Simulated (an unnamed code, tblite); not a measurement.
Removing and adding an electron: Nb(NEt)F3 (C2H5F3NNb). The state is a singlet with charge 0. Geometry: PBE-D4/def2-SVP. The unnamed code, gas phase; energy differences of separate SCF runs; the oxidised species was run as a doublet alone; the reduced species was run as a doublet alone.

```xyz
12

Nb    1.5767   -0.6459    1.3943
N     0.2782    0.1811    0.5550
C    -0.7786    0.8107   -0.1737
C    -1.1445    0.0487   -1.4518
H    -1.6722    0.8999    0.4869
H    -0.4755    1.8538   -0.4244
H    -1.9655    0.5639   -1.9898
H    -0.2718   -0.0198   -2.1316
H    -1.4770   -0.9813   -1.2133
F     1.9346    0.3514    2.9536
F     3.0462   -0.6809    0.2131
F     0.9496   -2.3815    1.7816
```

In the def2 sets Nb takes a core potential; there is no spin–orbit coupling. The xTB rows come from tblite. HOMO above LUMO, or a gap near zero within one spin, warns that the state may not be the lowest or that an electron is smeared out.

```tsv
level	−HOMO (eV)	vertical IE (eV)	−LUMO (eV)	vertical EA (eV)	HOMO–LUMO gap (eV)	IE − EA (eV)	remarks
GFN2-xTB	11.81	14.71	8.88	5.61	2.93	9.10	–
PBE-D4/def2-TZVP	6.66	9.69	2.40	–	4.26	–	–
r2SCAN-D4/def2-TZVP	6.94	9.78	2.32	–	4.62	–	–
PBE0-D4/def2-TZVPD	8.03	–	1.59	-0.26	6.44	–	HOMO above zero (-1 doublet)
```

(1) Estimate the rows for GFN1-xTB, PBE-D4/def2-TZVPD, r2SCAN-D4/def2-TZVPD, PBE0-D4/def2-TZVP.

## Answers

(1) 
| level | −HOMO (eV) | vertical IE (eV) | −LUMO (eV) | vertical EA (eV) | HOMO–LUMO gap (eV) | IE − EA (eV) | remarks |
| --- | --- | --- | --- | --- | --- | --- | --- |
| GFN1-xTB | 11.25 | 14.18 | 8.89 | 5.96 | 2.36 | 8.22 | – |
| PBE-D4/def2-TZVPD | 6.67 | – | 2.43 | -0.29 | 4.25 | – | HOMO above zero (-1 doublet), gap within one spin near zero (-1 doublet) |
| r2SCAN-D4/def2-TZVPD | 6.93 | – | 2.31 | -0.41 | 4.62 | – | HOMO above zero (-1 doublet) |
| PBE0-D4/def2-TZVP | 8.04 | 9.99 | 1.59 | – | 6.45 | – | – |

Run but left out: HF/def2-SVP, MP2/def2-SVP, CCSD/def2-SVP, CCSD(T)/def2-SVP (singlet: restricted singlet, unstable towards broken spin symmetry).   A HOMO above zero means that the electron is unbound at that level or that self-interaction error raises the level; the energy of removing that electron tells which. Raw xTB energy differences between charge states are shifted by several eV; the methods need an empirical correction for them. A negative affinity means that the extra electron isn't bound; its size then hangs on the basis.

Wall time of the runs with 12 atoms in the input: PBE-D4/def2-TZVP single point in the unnamed code (2 runs), 2.2 to 11 s each on 4 threads; PBE0-D4/def2-TZVP single point in the unnamed code (2 runs), 4 to 19 s each on 4 threads; PBE-D4/def2-TZVPD single point in the unnamed code (2 runs), 3.6 to 20 s each on 4 threads; r2SCAN-D4/def2-TZVP single point in the unnamed code (2 runs), 4.9 to 24 s each on 4 threads; PBE0-D4/def2-TZVPD single point in the unnamed code (2 runs), 5.5 to 38 s each on 4 threads; r2SCAN-D4/def2-TZVPD single point in the unnamed code (2 runs), 7 to 46 s each on 4 threads. They ran on Arm Neoverse V2. Each time covers all that its run computed. The hosts were shared with other jobs. The unnamed code was a development build.
